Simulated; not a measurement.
Start from `BCCS` and change one element to get `BCCO`.

PBE0-D4/def2-TZVP geometries, multiplicity 1. Each molecule was computed in one conformer, which needn't be the lowest.

```json
{"property": "zero-point energy (PBE0-D4/def2-TZVP) / kJ/mol", "`BCCS`": "221.9"}
{"property": "HOMO–LUMO gap (PBE/def2-TZVPP) / eV", "`BCCS`": "2.98"}
{"property": "HOMO energy (ωB97M-V/def2-TZVPP) / eV", "`BCCS`": "-9.02"}
{"property": "HOMO–LUMO gap (ωB97M-V/def2-TZVPP) / eV", "`BCCS`": "9.41"}
{"property": "size of the dipole moment (B3LYP/def2-TZVPP) / D", "`BCCS`": "1.20"}
{"property": "size of the dipole moment (PBE/def2-TZVPP) / D", "`BCCS`": "1.14"}
```

Q: Give the same properties after the change, and the shifts. (An estimate is asked.)

A: the program gave:
```
                                        property  `BCCO`  shift
  zero-point energy (PBE0-D4/def2-TZVP) / kJ/mol   236.0   14.1
             HOMO–LUMO gap (PBE/def2-TZVPP) / eV    3.72   0.74
           HOMO energy (ωB97M-V/def2-TZVPP) / eV  -10.27  -1.25
         HOMO–LUMO gap (ωB97M-V/def2-TZVPP) / eV   10.74   1.33
size of the dipole moment (B3LYP/def2-TZVPP) / D    1.45   0.25
  size of the dipole moment (PBE/def2-TZVPP) / D    1.38   0.24
```

With PBE0 the HOMO falls by 1.05 eV and the LUMO rises by 0.09 eV, so the gap widens by about 1.14 eV. PBE moves the HOMO by -0.65 eV and ωB97M-V by -1.25 eV. Dipoles are sizes alone; their direction can turn.

Positive LUMOs are unbound, so they and the gaps depend on the basis.

B3LYP here is the variant with VWN-RPA as its local correlation; programs differ in this.

Wall times of runs on species here (11 atoms): PBE0-D4/def2-TZVPP single point (2 runs), 1.6 to 4.6 s each; B97M-V/def2-TZVPP single point (2 runs), 4 to 15 s each; wB97M-V/def2-TZVPP single point (2 runs), 6 to 19 s each; PBE0-D4/def2-TZVP relaxation (2 runs), 23 to 68 s each; PBE0-D4/def2-TZVP vibrational analysis (2 runs), 74 s to 3.6 min each. They ran on 2 threads of Arm Neoverse V1 or Intel Xeon 6975P-C. The hosts were shared, so the times are rough. The program was a development build.
